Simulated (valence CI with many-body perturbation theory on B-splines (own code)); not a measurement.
# Bk LXXXIV: magnetic and hyperfine properties of the levels

Calculated by relativistic CI+MBPT: four valence electrons over a frozen Dirac-Fock core [Ne], a basis of 11 s, 11 p, 9 d, 7 f, 5 g, 2 h, 1 i functions for each j, with the one-electron correlation potential Σ1 (screened to all orders), the two-electron term Σ2, the three-electron term Σ3, Breit, model QED; selected single and double excitations, second order for the rest (own B-spline code, finite nucleus).

No measured spectrum was set against this ion. As an estimate, large intervals hold to a few tenths of a per cent, small ones and those within an open d or f shell to about a per cent.

A/g_I is the dipole constant over the nuclear g factor μ/I (μ in nuclear magnetons, uniformly magnetised nucleus), B/Q the quadrupole constant per barn. Both hold the static response of the core; the bare values leave it out. Large factors of s and p1/2 electrons are usually good to 5 to 10 %; those of open d and f shells near neutrality can be off by tens of per cent, and small factors of p3/2, d and f electrons come from cancelling terms and can be off by a factor of two or in sign, in half-filled shells by more. B is blank for J = 1/2, where it vanishes, and for nearly pure S terms. Energies count from the lowest level. Levels with J = 0 are left out.

Levels are named by their leading jj configuration (3d3/2^4 stands for four electrons in 3d with j = 3/2), which in mixed levels can hold well under half, so a name can repeat and another be missing. Letters in brackets count levels of one name in rising energy.

| Level | E (× 10³ cm⁻¹) | g | A/g_I (MHz) | A/g_I bare | B/Q (MHz/b) | B/Q bare |
| --- | --- | --- | --- | --- | --- | --- |
| (3s^2 3p1/2 3p3/2) J=1 | 10929 | 1.479 | -1590000 | -1560000 | 611000 | 605000 |
| (3s^2 3p1/2 3p3/2) J=2 | 11026 | 1.142 | 2710000 | 2680000 | 1180000 | 1170000 |
| (3s 3p1/2^2 3p3/2) J=2 | 13099 | 1.475 | 6470000 | 6370000 | 1170000 | 1160000 |
| (3s 3p1/2^2 3p3/2) J=1 | 13354 | 1.031 | -4490000 | -4400000 | 517000 | 513000 |
| (3s^2 3p1/2 3d3/2) J=2 | 13432 | 0.750 | 2600000 | 2570000 | 262000 | 266000 |
| (3s^2 3p1/2 3d3/2) J=1 | 14023 | 0.905 | -2940000 | -2880000 | 260000 | 260000 |
| (3s 3p1/2^2 3d3/2) J=1 | 15658 | 0.460 | -5800000 | -5680000 | 110000 | 112000 |
| (3s 3p1/2^2 3d3/2) J=2 | 15748 | 1.090 | 6380000 | 6280000 | 216000 | 221000 |
| (3s^2 3p1/2 3d5/2) J=2 | 15946 | 1.269 | -1330000 | -1300000 | 185000 | 188000 |
| (3s^2 3p1/2 3d5/2) J=3 | 15974 | 1.088 | 1620000 | 1610000 | 206000 | 209000 |
| (3s 3p1/2^2 3d5/2) J=3 | 18120 | 1.318 | 4210000 | 4150000 | 200000 | 203000 |
| (3s 3p1/2^2 3d5/2) J=2 | 18287 | 1.032 | -3970000 | -3890000 | 164000 | 167000 |
| (3s^2 3p3/2^2) J=2 | 22050 | 1.306 | 574000 | 570000 | 40800 | 40400 |
| (3s 3p1/2 3p3/2^2) J=2 [a] | 23888 | 1.507 | 3620000 | 3560000 | 112000 | 110000 |
| (3s 3p1/2 3p3/2^2) J=3 | 24116 | 1.297 | 5760000 | 5670000 | 57900 | 57600 |
| (3s 3p1/2 3p3/2^2) J=2 [b] | 24349 | 1.097 | 955000 | 949000 | -12000 | -11600 |
| (3s 3p1/2 3p3/2^2) J=1 [a] | 24384 | 1.233 | 3270000 | 3220000 | -768000 | -761000 |
| (3s 3p1/2 3p3/2^2) J=1 [b] | 24553 | 1.312 | 5550000 | 5460000 | 705000 | 698000 |
| (3s^2 3p3/2 3d3/2) J=3 | 24797 | 1.059 | 662000 | 661000 | 1380000 | 1370000 |
| (3s^2 3p3/2 3d3/2) J=1 | 24924 | 1.125 | 844000 | 840000 | -632000 | -628000 |
| (3s^2 3p3/2 3d3/2) J=2 | 24944 | 1.045 | -283000 | -267000 | -65000 | -64400 |
| (3s 3p1/2 3p3/2 3d3/2) J=2 [a] | 26265 | 1.088 | 1410000 | 1400000 | -76400 | -75700 |
| (3s 3p1/2 3p3/2 3d3/2) J=1 [a] | 26344 | 1.087 | 2050000 | 2030000 | -552000 | -549000 |
| (3s 3p1/2 3p3/2 3d3/2) J=3 [a] | 26411 | 1.101 | 3670000 | 3620000 | 500000 | 498000 |
| (3p1/2^2 3p3/2^2) J=2 | 26597 | 1.242 | 3090000 | 3040000 | -59600 | -60600 |
| (3s 3p1/2 3p3/2 3d3/2) J=4 | 26612 | 1.121 | 4540000 | 4470000 | 1320000 | 1320000 |
| (3s 3p1/2 3p3/2 3d3/2) J=2 [b] | 26752 | 0.901 | 3090000 | 3050000 | -430000 | -425000 |
| (3s^2 3p3/2 3d5/2) J=4 | 26806 | 1.226 | 286000 | 289000 | 1470000 | 1460000 |
| (3s 3p1/2 3p3/2 3d3/2) J=3 [b] | 26863 | 1.147 | 3230000 | 3190000 | 963000 | 957000 |
| (3s 3p1/2 3p3/2 3d3/2) J=1 [b] | 26920 | 1.478 | 9310000 | 9160000 | 424000 | 421000 |
| (3s^2 3p3/2 3d5/2) J=2 | 26930 | 1.200 | 170000 | 176000 | -798000 | -789000 |
| (3s 3p1/2 3p3/2 3d3/2) J=3 [c] | 26949 | 1.010 | 1220000 | 1210000 | 1060000 | 1060000 |
| (3s 3p1/2 3p3/2 3d3/2) J=1 [c] | 26964 | 0.915 | 8110000 | 7980000 | 235000 | 235000 |
| (3s 3p1/2 3p3/2 3d3/2) J=2 [c] | 26999 | 1.264 | 1790000 | 1770000 | 613000 | 605000 |

Timing: the calculation behind this took 3.4 min on one thread of Arm Neoverse V1. The host was shared with other jobs, which can slow a run.
